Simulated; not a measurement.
Values are calculated unless marked as measured or tabulated.
Ru2+, configuration [Kr] 4d5 5p1 (not the ground configuration). Code: a radial shooting solver on a logarithmic mesh with Libxc functionals. Model: Dirac Kohn-Sham, LDA (Slater exchange, Perdew-Zunger correlation), spin-unpolarised, spherical densities, finite nucleus; open shells fill j = l - 1/2 first; Fermi nuclear charge, rms radius 4.4809 fm.

Normalised radial functions P(r) = r R(r) (large component), r in bohr:

```
   r/bohr * 4p3/2, o 4d3/2, + 5p3/2 (the largest magnitude, 1.08, reaches the edge; | marks zero, & curves that meet)
 0.004175                             &
 0.005568                             &
 0.007426                             &
 0.009905                             &*
  0.01332                             &*
  0.01776                             o+*
  0.02369                             o+ *
   0.0316                             o +  *
  0.04214                             |o+    *
  0.05621                             |o +     *
  0.07497                             |  &     *
  0.09999                             |  + o  *
   0.1334                             |+ *   o
   0.1779                         * + |         o
   0.2372                 *       +   |          o
   0.3164               *        +    |        o
    0.422                      *    + |   o
   0.5629                        o    |  +   *
   0.7507              o              |      +              *
    1.001        o                    |      +                   *
    1.346        o                    +                    *
    1.795            o       +        |           *
    2.395              +    o         |   *
    3.194             +          o    |*
     4.26                  +         o*
    5.682                         +   &
    7.578                            +&
    10.11                             &
```

4p3/2: eigenvalue -70.544 eV, 2 radial nodes at r = 0.153, 0.492 bohr, <r> = 1.12 bohr, 90 % of the charge inside 1.65 bohr. 4d3/2: eigenvalue -28.913 eV, 1 radial node at r = 0.480 bohr, <r> = 1.46 bohr, 90 % of the charge inside 2.28 bohr. 5p3/2 (empty): eigenvalue -15.432 eV, 3 radial nodes at r = 0.152, 0.479, 1.36 bohr, <r> = 3.16 bohr, 90 % of the charge inside 4.58 bohr.

Cost: the calculation behind this took 0.17 s of wall time on one thread (processor not recorded).
